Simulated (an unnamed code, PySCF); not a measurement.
This unnamed-code input computes a r2SCAN/def2-TZVPD energy:

Unnamed-code input:
```yaml
crystal:
  periodic: [false, false, false]
  atoms:
    - {symbol: C, position_ang: [-0.00057125, -0.00152538, 0.99189986]}
    - {symbol: C, position_ang: [0.00057125, 0.00152538, -0.99189986]}
    - {symbol: H, position_ang: [1.07530683, 0.00252215, 1.13366731]}
    - {symbol: H, position_ang: [-0.54232627, 0.92793247, 1.13415883]}
    - {symbol: H, position_ang: [-0.53493815, -0.93568192, 1.13129715]}
    - {symbol: H, position_ang: [0.53493815, 0.93568192, -1.13129715]}
    - {symbol: H, position_ang: [-1.07530683, -0.00252215, -1.13366731]}
    - {symbol: H, position_ang: [0.54232627, -0.92793247, -1.13415883]}
basis:
  gaussian:
    orbitals: def2-TZVPD
hamiltonian:
  xc: {name: r2SCAN}
total_charge: 1
magnetization: {spin_polarized: true, initial_magnetization: 1}
output: {forces: true}
```

Question: Write an input for the same energy in PySCF and say what it gives.

Answer: 
```python
from pyscf import gto, scf, dft

mol = gto.M(
    atom='''
    C    -0.00057125   -0.00152538    0.99189986
    C     0.00057125    0.00152538   -0.99189986
    H     1.07530683    0.00252215    1.13366731
    H    -0.54232627    0.92793247    1.13415883
    H    -0.53493815   -0.93568192    1.13129715
    H     0.53493815    0.93568192   -1.13129715
    H    -1.07530683   -0.00252215   -1.13366731
    H     0.54232627   -0.92793247   -1.13415883
    ''',
    basis='def2-tzvpd',
    charge=1,
    spin=1,
    verbose=4,
)

mf = dft.UKS(mol, xc='r2scan').density_fit(auxbasis='def2-universal-jkfit')
mf.grids.level = 4
mf.conv_tol = 1e-9
mf.max_cycle = 100
mf.max_memory = 1500
mf.kernel()
if not mf.converged:
    mf = mf.newton()
    mf.kernel(mf.make_rdm1())
for _ in range(2):
    mo, _, stable, _ = mf.stability(return_status=True)
    if stable:
        break
    mf.kernel(mf.make_rdm1(mo, mf.mo_occ))
mf.analyze()
```
It gives -79.37872 Eh, and the unnamed code -79.37862 Eh, a difference of 0.10 mEh, from the treatment of integrals and grids.

It need not be the lowest isomer of its formula.
